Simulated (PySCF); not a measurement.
## Identify the compound

Molecular formula: C₈H₁₁N. Simulated spectra:

¹H NMR (600 MHz, computed): δ 6.73 (m, 1H), 6.48 (d, 1H), 6.40 (t, 1H), 2.40 (m, 2H), 2.10 (d, 3H), 1.12 (t, 3H).

¹³C{¹H} NMR (computed): δ 155.8 (CH), 143.4 (CH), 128.2 (CH), 123.3 (C), 119.0 (C), 27.1 (CH2), 22.9 (CH3), 15.8 (CH3).

[PySCF: geometry: GFN2-xTB; NMR shieldings at PBE0/pcSseg-1/GIAO; single conformer; one averaged value for each set of equivalent atoms; no solvent model; non-relativistic Hamiltonian]

Chemical shifts δ = σref − σ; ¹H (σref 31.72) and ¹³C (σref 186.93) against TMS, all at this level.

Q: Which candidate is it?
A. CNCc1ccccc1
B. C=C/C=C\C(=C)/C=N\C
C. C/C=C\C=C\C#CCN
D. C/C=C/C(C#N)=C\CC
E. C=N[C@@]12C=C[C@@H](CC1)C2
F. C#C[C@@H]1C[C@@H]2CC[C@H]1N2

A: D. 

The formula gives 4 degrees of unsaturation (no ring in the answer). 8 carbon signals for 8 carbons: no two carbons are equivalent. Carbon types of the structure: 2 × C, 3 × CH, 1 × CH2, 2 × CH3, which accounts for all hydrogens. δC 155.8, 143.4, 128.2: alkene CH; the olefinic region. δC 123.3: nitrile carbon; this is the usual window of a C≡N carbon, which has no attached hydrogen. δC 119.0: fully substituted alkene carbon; an sp2 carbon of a C=C bond. δC 22.9: allylic methyl carbon; saturated and bonded to C and H only. δH 2.10: hydrogen on an allylic methyl carbon; allylic position.

The others: C/C=C\C=C\C#CCN has carbons computed at 145.4, 137.9, 136.0, 118.3, 105.2, 90.5, 36.8, 17.4, with a different DEPT pattern; CNCc1ccccc1 would give 6 carbon signals, not 8; C=C/C=C\C(=C)/C=N\C would give 9 signals for carbon-bound and other non-exchanging H, not 6; C#C[C@@H]1C[C@@H]2CC[C@H]1N2 would give 10 signals for carbon-bound and other non-exchanging H, not 6; C=N[C@@]12C=C[C@@H](CC1)C2 would give 11 signals for carbon-bound and other non-exchanging H, not 6.

Shifts are as computed. Against solution values, carbons near 30 ppm lie about +3 ppm off and those near 130 ppm about +5 ppm. Of 1211 compounds with measured shifts, 218 miss one by over three times the rms of a fit or turn the order of signals round; such compounds aren't used in these exercises. Multiplicities follow the n + 1 count of equivalent neighbours, as no J values were calculated; m marks all less simple cases, F and P coupling included.

Timing: 6 timed runs behind this (PBE0/pcSseg-1 NMR shielding; inputs of 20 atoms) took 38 to 87 s of wall time each (median 39 s), on one thread of Arm Neoverse N1 or Arm Neoverse V1 (where recorded). Some hosts were shared, so the times are rough.
